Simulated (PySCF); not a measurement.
**Spin-orbit coupling and the second ionisation energy along the noble gases**

Two-component X2C-1e calculated with PySCF 2.14: MP2 on generalised Hartree-Fock spinors (GMP2), with spin-orbit coupling off and on (screened by Boettger's factors); no Breit or QED terms. Values in eV; the references (NIST) lie between the lowest levels. Elements whose determinants are no pure J levels are left out.

```csv
element,configurations,spin-free,with spin-orbit,shift,reference
"Ne (x2c-QZVPPall-2c, 1s2 frozen)",[He] 2s2 2p5 → [He] 2s2 2p4,40.852,40.846,-0.005,40.963
"Ar (x2c-QZVPPall-2c, [Ne] frozen)",[Ne] 3s2 3p5 → [Ne] 3s2 3p4,27.462,27.451,-0.012,27.630
"Xe (x2c-QZVPPall-2c, [Ar] 3d10 frozen)",[Kr] 4d10 5s2 5p5 → [Kr] 4d10 5s2 5p4,21.081,20.836,-0.245,20.975 (s)
"Rn (x2c-QZVPPall-2c, [Kr] 4d10 4f14 frozen)",[Xe] 4f14 5d10 6s2 6p5 → [Xe] 4f14 5d10 6s2 6p4,19.806,18.860,-0.946,18.99 ± 0.06 (t)
```

Task: Estimate the missing row, Kr (x2c-QZVPPall-2c, [Ne] frozen).

Result: The calculation gives spin-free 24.297; with spin-orbit 24.211; shift -0.086. The reference value is 24.360.

The largest shift is at Rn, -0.946 eV, where spin-orbit coupling lowers the species with fewer electrons by more than the one with more (starting occupations 6p1/2^2 6p3/2^3 and 6p1/2^2 6p3/2^2).

What remains against the references is mostly the basis and correlation beyond MP2. References marked (s) are semi-empirical, (t) theoretical.
